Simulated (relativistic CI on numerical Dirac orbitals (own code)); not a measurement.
One change at a time: Cm⁹¹⁺

Base calculation: Dirac-Coulomb-Breit CI, orbitals from a KLI potential per configuration, model QED (radiative potential, 1s self-energy scaled to tabulated hydrogen-like ionisation energies), unscaled Slater integrals.

Configuration list (outside the closed core 1s2): 2s²2p, 2s2p², 2p³, 2s²3s, 2s²3p, 2p²3s, 2s²3d, 2p²3p, 2p²3d, 2s2p3s, 2s2p3p, 2s2p3d, 2s²4s, 2s²4p, 2s²4d, 2s²4f. Levels of other configurations are missing.

Variants: (1) valence Slater integrals scaled by 0.9; (2) only the first 3 configurations. Shifts of the energy above 2s²2p ²P°1/2, in eV, for the lowest level and the first level of each name with at least 55 % of one term (blank where a level changes its place among those of its configuration and J or its character, or is not in the variant):

```csv
Level,Base,Δ(1),Δ(2)
2s²2p ²P°1/2,0.0,0.0,0.0
2s²2p ²P°3/2,5052.5,+1.4,-0.5
2s2p² ⁴P3/2,5366.4,+8.9,-0.7
2s2p² ²D5/2,5409.1,+2.0,-0.5
2s2p² ²D3/2,5523.2,-7.9,0.0
2s2p² ²P1/2,5524.4,-6.9,-0.1
2s2p² ⁴P5/2,10438.9,+6.7,-0.9
2s2p² ²S1/2,10599.6,-6.8,-0.8
2s2p² ²P3/2,10600.6,-8.3,-0.3
2p³ ⁴S°3/2,10949.9,+4.1,-0.7
2p³ ²D°5/2,10969.3,-0.2,-0.5
2p³ ²P°1/2,11058.7,-6.2,-0.4
2s²3s ²S1/2,20136.1,+2.2,
2s²3p ²P°1/2,20274.7,+2.6,
2s2p3s ⁴P°1/2,20433.3,+4.3,
2s2p3s ⁴P°3/2,20467.1,-0.3,
2s2p3s ²P°1/2,20520.9,-5.0,
2s2p3p ⁴D1/2,20548.8,+6.4,
2s²3p ²P°3/2,21767.8,+1.8,
2s²3d ²D3/2,21841.8,+1.8,
2s2p3d ⁴F°3/2,22124.2,+4.9,
2s²3d ²D5/2,22200.0,+1.5,
```

At this charge energies of transitions that change n are usually good to better than 1 %, and those within a shell (Δn = 0) to a few per cent.

Ionisation energy from the two ground configurations alone: base 35203.4 eV. The NIST ASD value (theoretical) is 35200 eV.

LS names give the leading component of a level, which can be under half, so a name can repeat, a term be missing and a line seem to break the LS rules.

Cost: 3 timed runs behind this needed 0.07 to 0.98 s of wall time each, on one thread (processor not recorded).
